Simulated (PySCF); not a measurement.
Compound: MnO3(OH) (singlet state).
Cartesian coordinates in Å at the PBE0-D3(BJ)/def2-SVP level; atoms count from 1:
```xyz
6
HMnO4 angstrom
Mn     0.1999    0.3550    0.2136
O      0.0715    0.1683    1.7369
O      1.6899    0.4155   -0.1742
O     -0.4910    1.6693   -0.1979
O     -0.5274   -0.9341   -0.5660
H     -0.9429   -1.6741   -1.0124
```

Level of theory: TDDFT CAM-B3LYP/def2-SVPD, vertical, gas phase, core orbitals frozen in the response (PySCF 2.14.0, density-fitted response routines).

Kohn–Sham orbitals with the atoms that hold most of them (Löwdin shares over 4%, at most four atoms):

```json
{"orbital": "LUMO+2", "ε (eV)": "-3.00", "atoms": "Mn1 53%, O4 11%, O3 11%, O2 11%"}
{"orbital": "LUMO+1", "ε (eV)": "-4.02", "atoms": "Mn1 51%, O3 18%, O2 15%, O4 10%"}
{"orbital": "LUMO", "ε (eV)": "-4.02", "atoms": "Mn1 51%, O4 18%, O2 14%, O3 10%"}
{"orbital": "HOMO", "ε (eV)": "-11.14", "atoms": "O4 34%, O3 33%, O2 33%"}
{"orbital": "HOMO-1", "ε (eV)": "-11.24", "atoms": "O5 41%, O2 26%, O3 22%, O4 7%"}
{"orbital": "HOMO-2", "ε (eV)": "-11.24", "atoms": "O5 41%, O4 29%, O3 16%, O2 11%"}
{"orbital": "HOMO-3", "ε (eV)": "-12.67", "atoms": "O5 32%, O3 20%, O4 20%, O2 20%"}
```

Within 0.03 eV of a neighbour in this list lie HOMO-2/HOMO-1 and LUMO/LUMO+1 (point group found: C3v); within a degenerate set the shares of single atoms can hang on how the components are chosen.

Task: The HOMO–LUMO gap is 7.13 eV. Where does the response calculation put the lowest singlet, and from which orbitals?

Result: S1 is at 2.34 eV (f = 0.0002), 4.79 eV below the gap, made of HOMO→LUMO/LUMO+1 (≥71%), HOMO-2/HOMO-1→LUMO/LUMO+1 (≥25%). S1/S2 lie within about 0.01 eV of each other. Without the coupling terms of the response equations the lowest excitation would equal the gap.

For S1 the Löwdin share of manganese is at most 1% in HOMO and 51% in LUMO (ligand-to-metal charge transfer by this measure).

Next come S2 at 2.34 eV (f 0.0002), HOMO→LUMO/LUMO+1 (≥69%), HOMO-2/HOMO-1→LUMO/LUMO+1 (≥26%); S3 at 2.73 eV (f 0.0000), HOMO-2/HOMO-1→LUMO/LUMO+1 (≥86%); S4 at 3.09 eV (f 0.013), HOMO-2/HOMO-1→LUMO/LUMO+1 (≥72%), HOMO-3→LUMO/LUMO+1 (≥8%); S5 at 3.16 eV (f 0.0047), HOMO-2/HOMO-1→LUMO/LUMO+1 (≥60%), HOMO→LUMO/LUMO+1 (≥22%).

Orbitals of the list HOMO-3 to LUMO+2 that lie within 0.01 eV of each other are written together with a slash and their weights summed (≥ marks a lower bound); for degenerate orbitals outside that list single weights are arbitrary.

Löwdin shares depend on the basis, the more so with diffuse functions.

Rough CPU time on one thread of a shared machine: about 26 s.

Cost: the TDDFT CAM-B3LYP/def2-SVPD run behind this (6 atoms in its input) took 26 s of wall time on one thread (processor not recorded).
